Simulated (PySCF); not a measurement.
**Finite-field polarisability of Sb²⁺ (antimony, charge +2)**

[Kr] 4d10 5s2 5p1, 2P determinant. All numbers are calculated (PySCF 2.14, scalar relativity through the core potential, in def2-TZVPPD with the def2 core potential (28 electrons) (7s5p4d2f, 56 functions)). Frozen: 4s2 4p6 4d10. Energy changes in a uniform field (μhartree):

| axis | F (au) | HF | MP2 | CCSD | CCSD(T) |
| --- | --- | --- | --- | --- | --- |
| x | 0.0034 | -98.189 | -96.166 | -95.448 | -95.394 |
| x | 0.0068 | -392.767 | -384.678 | -381.807 | -381.590 |
| y | 0.0034 | -97.669 | -96.311 | -95.945 | -95.926 |
| y | 0.0068 | -390.773 | -385.344 | -383.876 | -383.798 |

By symmetry the remaining axis equals x.

(1) Derive α along x at CCSD(T) from the two fields.

(2) And the mean polarisability at each level?

## Answers

(1) With ΔE = −αF²/2 − γF⁴/24, α = −(16 ΔE(F) − ΔE(2F))/(6F²) = 16.50 bohr³.

(2) The components xx, yy, zz at CCSD(T) are 16.50, 16.59, 16.50, the third axis being equal by symmetry to one of the two computed. Means: HF 16.96, MP2 16.65, CCSD 16.54, CCSD(T) 16.53 bohr³.
